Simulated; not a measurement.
C3H7ClSi can be A, `[SiH3]C/C=C/Cl`, or B, `C[C@H]1[SiH2][C@@H]1Cl`.

Calculated with an electronic-structure code (gas phase, PBE0-D4/def2-TZVP geometries, no zero-point term in ΔE). CCSD(T)/CBS is the MP2 limit (def2-TZVPP, def2-QZVPP) plus CCSD(T) − MP2 in def2-TZVPP, frozen cores. DFT in def2-TZVPP. B3LYP here is the variant with VWN-RPA as its local correlation; programs differ in this. Each species was taken in one conformer, which may not be the lowest.

A:

```xyz
12

Si   -0.7128    1.6405    0.2659
C    -0.2420    0.1569   -0.8044
C     0.7940   -0.6845   -0.1456
C     0.5546   -1.8831    0.3651
Cl    1.7536   -2.8229    1.1674
H     0.5063    2.4194    0.6101
H    -1.3559    1.1710    1.5202
H    -1.6577    2.5241   -0.4695
H     0.1256    0.5384   -1.7634
H    -1.1480   -0.4205   -1.0114
H     1.7943   -0.2695   -0.0557
H    -0.4122   -2.3698    0.3213
```

B:

```xyz
12

C    -0.838    0.809   -1.088
C    -0.432   -0.284   -0.133
Si    1.291   -0.936    0.130
C     0.202    0.117    1.202
Cl   -0.558   -0.453    2.685
H    -1.060    0.403   -2.077
H    -0.043    1.550   -1.211
H    -1.728    1.335   -0.728
H    -1.182   -1.063   -0.005
H     1.462   -2.360    0.475
H     2.445   -0.292   -0.535
H     0.440    1.173    1.284
```

Task: Which isomer does CCSD(T)/CBS put lower? Give the gap. (Estimate.)

Result: the program gave: A, by 11.7 kcal/mol.

Task: Give E(B) − E(A) in kcal/mol with B3LYP, CCSD(T)/def2-TZVPP, r2SCAN-D4, ωB97M-V, CCSD/def2-TZVPP, HF/def2-TZVPP, B3LYP-D4. (Best estimate.)

Result: the program gave: B3LYP 14.5, CCSD(T)/def2-TZVPP 12.5, r2SCAN-D4 10.5, ωB97M-V 10.8, CCSD/def2-TZVPP 12.9, HF/def2-TZVPP 18.7, B3LYP-D4 13.7. None reverses the order clearly.

Largest T1 diagnostic: 0.011.

In def2-TZVPP, CCSD(T) changes the Hartree–Fock value by −6.2 kcal/mol (the triples alone add −0.4 kcal/mol) and MP2 changes it by −8.3 kcal/mol. The D4 term adds −0.7 kcal/mol with B3LYP and −0.3 kcal/mol with PBE0; it sums over pairs of atoms, weighted by their polarisabilities, and B3LYP, whose exchange is more repulsive, gets the larger term.

Wall-clock times of runs on species here (12 atoms): PBE0-D4/def2-TZVPP single point (2 runs), 3.2 to 4.1 s each; B3LYP-D4/def2-TZVPP single point (2 runs), 5.5 to 7 s each; wB97M-V/def2-TZVPP single point (2 runs), 10 to 16 s each; PBE0-D4/def2-TZVP relaxation (2 runs), 27 to 41 s each; MP2/def2-QZVPP single point (2 runs), 24 to 74 s each; PBE0-D4/def2-TZVP vibrational analysis, 11 min. They ran on 4 threads of AMD EPYC 7B13 (where recorded). Some hosts were shared, so the times are rough. The program was a development build.
